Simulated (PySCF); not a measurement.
Inner-shell spinors of the heavy atoms in SMILES [H][Zr]([F])([F])[F], F₃HZr

Bonds: Zr1-F3 1.892 Å, Zr1-F4 1.891 Å, Zr1-F5 1.892 Å. Zr1 carries H2.

[PySCF integrals, density fitting: core levels; PBE0/pcJ-1 (dyall-v2z on Zr), no solvent, Gaussian nuclear model, PBE0-D3(BJ)/def2-SVP geometry]

Spinor energies are not binding energies: they lack relaxation and carry the functional's self-interaction error, while the splittings of deep shells compare well with spectra.

(1) List the spinor energies −ε of Zr1 between 25 eV and 9 keV with their spin–orbit splittings (two-component X2C with spin–orbit coupling (screened-nuclear two-electron part)).

(2) What binding energies does ΔSCF with one localised hole give?

Answers

(1) 
```tsv
shell	−ε (eV)	splitting (eV)
2s	2496.5	
2p1/2	2283.1	85.66
2p3/2	2197.5	
3s	418.4	
3p1/2	338.7	13.85
3p3/2	324.8	
3d3/2	184.39	2.47
3d5/2	181.91	
4s	59.62	
4p1/2	37.62	1.79
4p3/2	35.84
```

(2) 
```
atom   line  binding energy (eV)  −ε less binding energy (eV)  partner line (eV)
 Zr1  3d5/2               189.84                        -7.92       3d3/2 192.31
```

−ε falls short of the binding energy where the functional's self-interaction lifts the orbital by more than relaxation lowers the ion. The partner line adds the orbital splitting. Absolute values are off by a few eV, shifts between compounds are better.

Time and hardware: the PySCF run behind this (5 atoms in its input) took 1.9 min of wall time on one thread of Arm Neoverse N1, with a peak memory of 0.92 GiB. The host was shared, so the time is rough.
